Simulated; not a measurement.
C₂H₁₀Ga₂O₂, singlet, geometry from GFN2-xTB (such geometries of metal compounds can be far from the true shape); CASSCF(4,5)/STO-3G run with an electronic-structure code.

The input:
Input:
```yaml
crystal:
  periodic: [false, false, false]
  atoms:
    - {symbol: Ga, position_ang: [1.46863103, -0.22050833, -0.02915161]}
    - {symbol: Ga, position_ang: [-1.47521435, 0.24762211, -0.20045179]}
    - {symbol: O, position_ang: [0.18679890, 1.25815343, 0.01597266]}
    - {symbol: C, position_ang: [0.39562160, 2.65131065, 0.24110146]}
    - {symbol: H, position_ang: [1.28643318, 2.79084445, 0.86099687]}
    - {symbol: H, position_ang: [0.53579475, 3.17207691, -0.71027023]}
    - {symbol: H, position_ang: [-0.47383367, 3.07173943, 0.75544532]}
    - {symbol: H, position_ang: [2.13468002, -0.40761761, 1.35235989]}
    - {symbol: H, position_ang: [2.22618354, -0.25695071, -1.37333883]}
    - {symbol: O, position_ang: [-0.20113874, -1.23695377, -0.13607512]}
    - {symbol: C, position_ang: [-0.42807584, -2.64435011, -0.08262054]}
    - {symbol: H, position_ang: [-1.40030197, -2.83923091, 0.38003603]}
    - {symbol: H, position_ang: [-0.41924890, -3.06821007, -1.09069432]}
    - {symbol: H, position_ang: [0.35839099, -3.11828778, 0.51240136]}
    - {symbol: H, position_ang: [-2.31867001, 0.30000924, 1.09302453]}
    - {symbol: H, position_ang: [-2.04988469, 0.42359946, -1.62203708]}
basis:
  gaussian:
    orbitals: STO-3G
hamiltonian:
  xc: hf
magnetization: {spin_polarized: false}
correlation: {active_space: {window: {electrons: 4, orbitals: 5}}}
```

Question: Write the output that the program gives for this input, abridged.

Answer: 
```
Functional definition: HF
804 factors; integrals over basis functions are off by at most 5.5e-5 eV
mean field evaluation 1: about -109664.5969 eV, gradient 2.6e1 eV
mean field evaluation 2: about -109664.8229 eV, gradient 2.6e1 eV
mean field evaluation 4: about -109667.7218 eV, gradient 2.7e0 eV
mean field evaluation 8: about -109667.7939 eV, gradient 1.9e-1 eV
mean field -109667.79469306 eV, -4030.2171194690 hartree, gradient 1.5e-6 eV, S^2 0.000000; 0 other end points of the search recorded, 0 dependent functions left out
reference -109667.79469306 eV, -4030.2171194690 hartree; 50, 50 occupied and 16, 16 virtual orbitals, 804 factors
state -109668.85310064 eV, -4030.2560152300 hartree
the orbitals are reached from a further start. From the first start the search ends at -109668.35568545 eV, -4030.2377355590 hartree
Total energy: -109668.85310064 eV, -4030.2560152300 hartree
```
